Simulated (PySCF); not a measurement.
PySCF input (CCSD(T)/cc-pVDZ):

```python
from pyscf import gto, scf, mp, cc as ccmod

mol = gto.M(
    atom='''
    Al   -0.09986280   -0.13040329    0.16035459
    H     1.29902809    0.23450594    0.81841256
    H    -0.16868356    1.06853116   -1.28130801
    H     0.16787192    0.39220571   -1.62171419
    ''',
    basis='cc-pvdz',
    charge=0,
    spin=2,
    verbose=4,
)

mf = scf.UHF(mol)
mf.conv_tol = 1e-10
mf.max_cycle = 100
mf.kernel()
mo, _, stable, _ = mf.stability(return_status=True)
if not stable:
    mf.kernel(mf.make_rdm1(mo, mf.mo_occ))
mp2 = mp.MP2(mf, frozen=5).run()
cc = ccmod.CCSD(mf, frozen=5)
cc.max_cycle = 100
cc.kernel()
et = cc.ccsd_t()
print(f'E(CCSD(T)) = {cc.e_tot + et:.9f}')
```

Output:

```
PySCF version 2.14.0

[INPUT] verbose = 4
[INPUT] num. atoms = 4
[INPUT] num. electrons = 16
[INPUT] charge = 0
[INPUT] spin (= nelec alpha-beta = 2S) = 2
[INPUT] symmetry False subgroup None
[INPUT] Mole.unit = angstrom
[INPUT] Symbol           X                Y                Z      unit          X                Y                Z       unit  Magmom
[INPUT]  1 Al    -0.099862800000  -0.130403290000   0.160354590000 AA   -0.188713342032  -0.246426503842   0.303026257917 Bohr   0.0
[INPUT]  2 H      1.299028090000   0.234505940000   0.818412560000 AA    2.454807318217   0.443152001184   1.546575595304 Bohr   0.0
[INPUT]  3 H     -0.168683560000   1.068531160000  -1.281308010000 AA   -0.318765730117   2.019231247964  -2.421321220111 Bohr   0.0
[INPUT]  4 H      0.167871920000   0.392205710000  -1.621714190000 AA    0.317231952805   0.741161376391  -3.064595671421 Bohr   0.0

nuclear repulsion = 12.6951405302429
number of shells = 14
number of NR pGTOs = 62
number of NR cGTOs = 33
basis = cc-pvdz
ecp = {}

******** <class 'pyscf.scf.uhf.UHF'> ********
method = UHF
initial guess = minao
damping factor = 0
level_shift factor = 0
DIIS = <class 'pyscf.scf.diis.CDIIS'>
diis_start_cycle = 1
diis_space = 8
diis_damp = 0
SCF conv_tol = 1e-10
SCF conv_tol_grad = None
SCF max_cycles = 100
direct_scf = True
direct_scf_tol = 1e-13
number electrons alpha = 9  beta = 7
Set gradient conv threshold to 1e-05
init E= -243.249534142112
  alpha nocc = 9  HOMO = -0.0284535704499893  LUMO = 0.0921926610017181
  beta  nocc = 7  HOMO = -0.433524146771172  LUMO = -0.138479151974064

WARN: HOMO -0.0284535704499893 >= LUMO -0.138479151974064

cycle= 1 E= -243.50459584383  delta_E= -0.255  |g|= 0.133  |ddm|= 1.13
  alpha nocc = 9  HOMO = -0.251967111540334  LUMO = 0.113447798681857
  beta  nocc = 7  HOMO = -0.451295114934656  LUMO = -0.00948506082381328
  HOMO = -0.25196711154  LUMO = -0.00948506082381  gap/eV = 6.59827
cycle= 2 E= -243.532548502964  delta_E= -0.028  |g|= 0.047  |ddm|= 0.265
  alpha nocc = 9  HOMO = -0.244664253357215  LUMO = 0.127379479210557
  beta  nocc = 7  HOMO = -0.444639645047455  LUMO = 0.0229166132048362
  HOMO = -0.244664253357  LUMO = 0.0229166132048  gap/eV = 7.28125
cycle= 3 E= -243.538094047859  delta_E= -0.00555  |g|= 0.0175  |ddm|= 0.128
  alpha nocc = 9  HOMO = -0.248850655581149  LUMO = 0.128077300286288
  beta  nocc = 7  HOMO = -0.44914583277217  LUMO = 0.0289357288705459
  HOMO = -0.248850655581  LUMO = 0.0289357288705  gap/eV = 7.55895
cycle= 4 E= -243.539135688862  delta_E= -0.00104  |g|= 0.00776  |ddm|= 0.0647
  alpha nocc = 9  HOMO = -0.249494260987362  LUMO = 0.12806607774032
  beta  nocc = 7  HOMO = -0.452436240296644  LUMO = 0.0291079710180577
  HOMO = -0.249494260987  LUMO = 0.0291079710181  gap/eV = 7.58115
cycle= 5 E= -243.539370927947  delta_E= -0.000235  |g|= 0.00401  |ddm|= 0.0332
  alpha nocc = 9  HOMO = -0.250145493548277  LUMO = 0.128646331431387
  beta  nocc = 7  HOMO = -0.454447211158322  LUMO = 0.0299209406291174
  HOMO = -0.250145493548  LUMO = 0.0299209406291  gap/eV = 7.62100
cycle= 6 E= -243.539445341176  delta_E= -7.44e-05  |g|= 0.000966  |ddm|= 0.0264
  alpha nocc = 9  HOMO = -0.250069566710496  LUMO = 0.128653188262994
  beta  nocc = 7  HOMO = -0.454784997185294  LUMO = 0.0297017107871946
  HOMO = -0.25006956671  LUMO = 0.0297017107872  gap/eV = 7.61296
cycle= 7 E= -243.539448260695  delta_E= -2.92e-06  |g|= 0.000251  |ddm|= 0.00437
  alpha nocc = 9  HOMO = -0.250153740312234  LUMO = 0.128648692199653
  beta  nocc = 7  HOMO = -0.454882450245889  LUMO = 0.0297223229371273
  HOMO = -0.250153740312  LUMO = 0.0297223229371  gap/eV = 7.61582
cycle= 8 E= -243.539448461042  delta_E= -2e-07  |g|= 9.17e-05  |ddm|= 0.00113
  alpha nocc = 9  HOMO = -0.250142751797295  LUMO = 0.128654758279488
  beta  nocc = 7  HOMO = -0.454897945735051  LUMO = 0.0297310616320092
  HOMO = -0.250142751797  LUMO = 0.029731061632  gap/eV = 7.61575
cycle= 9 E= -243.539448492789  delta_E= -3.17e-08  |g|= 2.89e-05  |ddm|= 0.000497
  alpha nocc = 9  HOMO = -0.250140631532898  LUMO = 0.128653462656562
  beta  nocc = 7  HOMO = -0.454905606715417  LUMO = 0.0297267709394955
  HOMO = -0.250140631533  LUMO = 0.0297267709395  gap/eV = 7.61558
cycle= 10 E= -243.539448496499  delta_E= -3.71e-09  |g|= 1.01e-05  |ddm|= 0.000239
  alpha nocc = 9  HOMO = -0.250141370706817  LUMO = 0.128653839622897
  beta  nocc = 7  HOMO = -0.454908099849431  LUMO = 0.0297265919102196
  HOMO = -0.250141370707  LUMO = 0.0297265919102  gap/eV = 7.61560
cycle= 11 E= -243.539448496973  delta_E= -4.74e-10  |g|= 3.02e-06  |ddm|= 9.89e-05
  alpha nocc = 9  HOMO = -0.250141726719504  LUMO = 0.128653870522176
  beta  nocc = 7  HOMO = -0.454908547468492  LUMO = 0.0297263630183866
  HOMO = -0.25014172672  LUMO = 0.0297263630184  gap/eV = 7.61560
cycle= 12 E= -243.53944849701  delta_E= -3.76e-11  |g|= 6.62e-07  |ddm|= 2.73e-05
  alpha nocc = 9  HOMO = -0.25014174570589  LUMO = 0.128653859257657
  beta  nocc = 7  HOMO = -0.454908557529774  LUMO = 0.0297263623579371
  HOMO = -0.250141745706  LUMO = 0.0297263623579  gap/eV = 7.61560
Extra cycle  E= -243.539448497011  delta_E= -9.66e-13  |g|= 3.81e-07  |ddm|= 1.44e-06
converged SCF energy = -243.539448497011  <S^2> = 2.0034734  2S+1 = 3.0023147
uhf_internal: lowest eigs of H = [0.19454864 0.27368025 0.31492986]
<class 'pyscf.scf.uhf.UHF'> wavefunction is stable in the internal stability analysis

******** <class 'pyscf.mp.ump2.UMP2'> ********
nocc = (np.int64(4), np.int64(2)), nmo = (28, 28)
frozen orbitals 5
E(UMP2) = -243.60798168397  E_corr = -0.0685331869587441
E(SCS-UMP2) = -243.613444597172  E_corr = -0.073996100161084
E_corr(same-spin) = -0.00951198944931797
E_corr(oppo-spin) = -0.0590211975094261

******** <class 'pyscf.cc.uccsd.UCCSD'> ********
CC2 = 0
CCSD nocc = (np.int64(4), np.int64(2)), nmo = (28, 28)
frozen orbitals 5
max_cycle = 100
direct = 0
conv_tol = 1e-07
conv_tol_normt = 1e-06
diis_space = 6
diis_start_cycle = 0
diis_start_energy_diff = 1e+09
Init t2, MP2 energy = -0.0685331871088606
Init E_corr(UCCSD) = -0.0685331871090718
cycle = 1  E_corr(UCCSD) = -0.0839625214569332  dE = -0.0154293343  norm(t1,t2) = 0.0531441
cycle = 2  E_corr(UCCSD) = -0.0882281077237182  dE = -0.00426558627  norm(t1,t2) = 0.0221066
cycle = 3  E_corr(UCCSD) = -0.0908540209837316  dE = -0.00262591326  norm(t1,t2) = 0.0117439
cycle = 4  E_corr(UCCSD) = -0.0907097100667591  dE = 0.000144310917  norm(t1,t2) = 0.00388663
cycle = 5  E_corr(UCCSD) = -0.0907479735151158  dE = -3.82634484e-05  norm(t1,t2) = 0.00127285
cycle = 6  E_corr(UCCSD) = -0.0907452736137439  dE = 2.69990137e-06  norm(t1,t2) = 0.000342829
cycle = 7  E_corr(UCCSD) = -0.0907461188601997  dE = -8.45246456e-07  norm(t1,t2) = 0.000135872
cycle = 8  E_corr(UCCSD) = -0.0907475118480936  dE = -1.39298789e-06  norm(t1,t2) = 4.79659e-05
cycle = 9  E_corr(UCCSD) = -0.0907481135686265  dE = -6.01720533e-07  norm(t1,t2) = 2.243e-05
cycle = 10  E_corr(UCCSD) = -0.0907477014676509  dE = 4.12100976e-07  norm(t1,t2) = 6.77559e-06
cycle = 11  E_corr(UCCSD) = -0.0907475758415317  dE = 1.25626119e-07  norm(t1,t2) = 2.07422e-06
cycle = 12  E_corr(UCCSD) = -0.090747585533985  dE = -9.69245334e-09  norm(t1,t2) = 7.74523e-07
UCCSD converged
E(UCCSD) = -243.6301960825451  E_corr = -0.09074758553398501
UCCSD(T) correction = -0.00154685524959238
E(CCSD(T)) = -243.631742938
```
